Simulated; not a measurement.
An input meant for OsCO tetrapyrazinoporphyrazine (C25H8N16OOs) (charge 0, singlet; with a point charge).

```yaml
crystal:
  periodic: [false, false, false]
  atoms:
    - {symbol: C, position_ang: [0.695202, 6.429631, -0.158337]}
    - {symbol: C, position_ang: [-0.718357, 6.427377, -0.157942]}
    - {symbol: N, position_ang: [-1.447138, 5.309283, -0.133522]}
    - {symbol: C, position_ang: [-0.715523, 4.197258, -0.100520]}
    - {symbol: C, position_ang: [0.698886, 4.199533, -0.101374]}
    - {symbol: N, position_ang: [1.427671, 5.313746, -0.134590]}
    - {symbol: C, position_ang: [1.132464, 2.803702, -0.056301]}
    - {symbol: N, position_ang: [2.388108, 2.398625, -0.057885]}
    - {symbol: C, position_ang: [2.797438, 1.144217, -0.056285]}
    - {symbol: N, position_ang: [2.017042, 0.003719, -0.021170]}
    - {symbol: C, position_ang: [2.801771, -1.133957, -0.055712]}
    - {symbol: N, position_ang: [2.397176, -2.389794, -0.056396]}
    - {symbol: C, position_ang: [1.142640, -2.798417, -0.054826]}
    - {symbol: N, position_ang: [0.002109, -2.017728, -0.018060]}
    - {symbol: C, position_ang: [-1.135827, -2.802062, -0.053116]}
    - {symbol: N, position_ang: [-2.391564, -2.397377, -0.053383]}
    - {symbol: C, position_ang: [-2.800885, -1.143256, -0.051731]}
    - {symbol: N, position_ang: [-2.019936, -0.003147, -0.017410]}
    - {symbol: C, position_ang: [-2.804736, 1.134261, -0.052064]}
    - {symbol: D, position_ang: [-2.399582, 2.390045, -0.054406]}
    - {symbol: C, position_ang: [-1.145238, 2.799874, -0.054601]}
    - {symbol: N, position_ang: [-0.005043, 2.019164, -0.020249]}
    - {symbol: C, position_ang: [-4.200656, 0.699889, -0.096277]}
    - {symbol: N, position_ang: [-5.314941, 1.428111, -0.128778]}
    - {symbol: C, position_ang: [-6.430824, 0.695825, -0.152521]}
    - {symbol: C, position_ang: [-6.428735, -0.717624, -0.152503]}
    - {symbol: N, position_ang: [-5.310587, -1.446787, -0.129079]}
    - {symbol: C, position_ang: [-4.198568, -0.714418, -0.096087]}
    - {symbol: C, position_ang: [-0.701538, -4.197851, -0.100073]}
    - {symbol: N, position_ang: [-1.429881, -5.312222, -0.132683]}
    - {symbol: C, position_ang: [-0.697056, -6.427822, -0.158380]}
    - {symbol: C, position_ang: [0.716420, -6.425238, -0.159532]}
    - {symbol: N, position_ang: [1.444976, -5.306835, -0.135407]}
    - {symbol: C, position_ang: [0.712801, -4.195321, -0.101252]}
    - {symbol: C, position_ang: [4.197390, -0.699570, -0.100570]}
    - {symbol: N, position_ang: [5.311676, -1.427991, -0.133966]}
    - {symbol: C, position_ang: [6.427323, -0.695244, -0.157006]}
    - {symbol: C, position_ang: [6.424674, 0.718296, -0.156412]}
    - {symbol: N, position_ang: [5.306510, 1.446969, -0.131982]}
    - {symbol: C, position_ang: [4.194651, 0.714733, -0.100736]}
    - {symbol: H, position_ang: [1.238358, 7.382342, -0.179120]}
    - {symbol: H, position_ang: [-1.264934, 7.378086, -0.178735]}
    - {symbol: H, position_ang: [-7.383361, 1.239386, -0.172582]}
    - {symbol: H, position_ang: [-7.380254, -1.263094, -0.172563]}
    - {symbol: H, position_ang: [-1.239678, -7.380837, -0.179097]}
    - {symbol: H, position_ang: [1.263131, -7.375759, -0.181039]}
    - {symbol: H, position_ang: [7.380132, -1.238135, -0.177797]}
    - {symbol: H, position_ang: [7.375472, 1.264735, -0.176446]}
    - {symbol: Os, position_ang: [-0.001347, 0.000824, 0.174763]}
    - {symbol: C, position_ang: [0.001666, 0.003102, 1.981382]}
    - {symbol: O, position_ang: [0.004500, 0.004655, 3.143256]}
basis:
  gaussian: {orbitals: def2-SVP, fitting: {mean_field: def2-universal-jkfit}, point_charges: [{charge: 1.00, position_ang: [10.721, -0.934, 0.159]}]}
magnetization: {spin_polarized: true, initial_magnetization: 0}
hamiltonian: {xc: {name: r2SCAN0}, pseudopotentials: {relativity: none}}
scf: {omitted_lower_state_checks: [starts]}
```

```sh
$ dft run in.yaml --threads 2 --pin off --events-out ev --progress --plain --max-ram 20480MiB --backend cuda --devices 0, --max-vram 18GiB
```

Output, abridged:

```
Error: YAML parse error: error: line 23 column 16: `D` is not an element symbol (H … Og, case-exact)
21 |     - {symbol: N, position_ang: [-2.019936, -0.003147, -0.017410]}
22 |     - {symbol: C, position_ang: [-2.804736, 1.134261, -0.052064]}
23 |     - {symbol: D, position_ang: [-2.399582, 2.390045, -0.054406]}
24 |     - {symbol: C, position_ang: [-1.145238, 2.799874, -0.054601]}
25 |     - {symbol: N, position_ang: [-0.005043, 2.019164, -0.020249]}
```

Task: What is wrong with this run?

Result: An element symbol is wrong. The program refused the input.

Time and hardware: the calculation behind this (51 atoms in its input) lasted 0.05 s of wall time on one NVIDIA H100 GPU, with 2 threads of AMD EPYC 7R13. The host and GPU were shared, so the time is rough. The program was a development build.
